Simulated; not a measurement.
Harmonic frequencies (cm⁻¹) at PBE0-D4/def2-TZVP from the program: 50, 73, 97, 130, 151, 180, 283, 351, 368, 410, 439, 498, 512, 645, 686, 730, 732, 764, 834, 877, 906, 933, 941, 1583, 1920, 1932, 1935, 2190, 2199, 2208, 2213, 3588, 3681.

Each molecule was computed in one conformer, which needn't be the lowest.

Q: Which molecule is it?
A. `ClC[SiH](Cl)I`
B. `F[SiH]1BCO1`
C. `[SiH3]C1=C[SiH2]1`
D. `N[SiH]([SiH3])[SnH3]`

A: D.

Wall times of runs on species here: PBE0-D4/def2-TZVP vibrational analysis (4 runs), 1.7 to 2.9 min each. They ran on 2 to 4 threads of Arm Neoverse V2 or Intel Xeon 6975P-C (where recorded). Some shared hosts; development build.
